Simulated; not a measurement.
Values are calculated unless marked as measured or tabulated.
Species: the barium ion Ba23+. Configuration: [Ar] 3d10 4s2 4p3. Code: a radial shooting solver on a logarithmic mesh with Libxc functionals. Model: Dirac Kohn-Sham, PBE, spin-unpolarised, spherical densities, finite nucleus; open shells fill j = l - 1/2 first; Fermi nuclear charge, rms radius 4.8378 fm.

Radial electron density D(r) = 4 pi r^2 rho(r):

r (bohr),D(r) (e/bohr)
0.002709,12.44
0.003055,14.89
0.003444,17.75
0.003883,21.03
0.004413,25.04
0.004976,29.27
0.00561,33.94
0.006377,39.35
0.00719,44.75
0.008106,50.31
0.00914,55.86
0.01039,61.50
0.01171,66.23
0.01321,70.13
0.01501,73.06
0.01692,74.44
0.01908,74.42
0.02151,73.09
0.02445,70.64
0.02757,67.98
0.03108,65.77
0.03533,64.88
0.03983,66.17
0.04491,69.87
0.05063,75.71
0.05755,83.19
0.06489,89.71
0.07316,93.87
0.08315,94.06
0.09375,89.82
0.1057,82.35
0.1192,74.00
0.1355,67.44
0.1527,65.81
0.1722,68.80
0.1957,74.57
0.2207,78.32
0.2488,76.79
0.2805,68.59
0.3188,54.31
0.3595,39.72
0.4053,27.80
0.4606,19.98
0.5194,16.38
0.5856,14.18
0.6603,11.60
0.7504,8.029
0.8461,4.713
0.954,2.252
1.084,0.7970
1.222,0.2318
1.378,0.05090
1.554,0.008188
1.766,0.0007968

D(r) has 3 maxima, at r = 0.0179, 0.0786, 0.228 bohr, and minima at 0.0350, 0.149 bohr, inside which lie 2.03, 11.11 electrons.

The calculation behind this needed 0.1 s of wall time on one thread (processor not recorded).
